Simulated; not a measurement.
Species: Ac-. Configuration: [Rn] 6d2 7s2.

Method: scalar-relativistic Kohn-Sham, PBEsol, spin-unpolarised, spherical densities, finite nucleus; Fermi nuclear charge, rms radius 5.6697 fm; hard spherical wall at 15 bohr; computed with a radial shooting solver on a logarithmic mesh with Libxc functionals.

Energy parts (eV):
| part | energy |
|---|---|
| total | -698925.93 |
| kinetic | 810353.74 |
| electron-nucleus | -1759949.45 |
| Hartree | 262598.69 |
| exchange-correlation | -11928.92 |

Orbitals (lengths in bohr, moments of r in powers of bohr; <r^-3> diverges for s and p1/2):
| orbital | occ. | eigenvalue (eV) | <r^-3> |
|---|---|---|---|
| 1s | 2 | -106949.8 | - |
| 2s | 2 | -19742.71 | - |
| 2p | 6 | -16591.24 | 41290 |
| 3s | 2 | -4919.676 | - |
| 3p | 6 | -4036.599 | 9883 |
| 3d | 10 | -3228.101 | 1131 |
| 4s | 2 | -1218.245 | - |
| 4p | 6 | -929.2256 | 2550 |
| 4d | 10 | -624.1910 | 263.8 |
| 4f | 14 | -295.9361 | 57.69 |
| 5s | 2 | -257.5303 | - |
| 5p | 6 | -170.1875 | 572.3 |
| 5d | 10 | -75.2144 | 46.62 |
| 6s | 2 | -35.6839 | - |
| 6p | 6 | -15.2929 | 88.28 |
| 6d | 2 | 2.0105 | 2.019 |
| 7s | 2 | 0.0814 | - |
| 7p | 0 | 2.0490 | 3.208 |
| 7d | 0 | 3.6763 | 0.7980 |

The highest occupied level is 6d at 2.010 eV. The electron density at the nucleus is 5.302e+06 e/bohr^3 (large components only). Summed over all electrons, <r^2> = 159.2 bohr^2, which gives a Langevin (diamagnetic) susceptibility term of -126 x 10^-6 cm^3/mol. The pressure on the wall is 0.0106 GPa.

Run time: the calculation behind this took 0.19 s of wall time on one thread (processor not recorded).
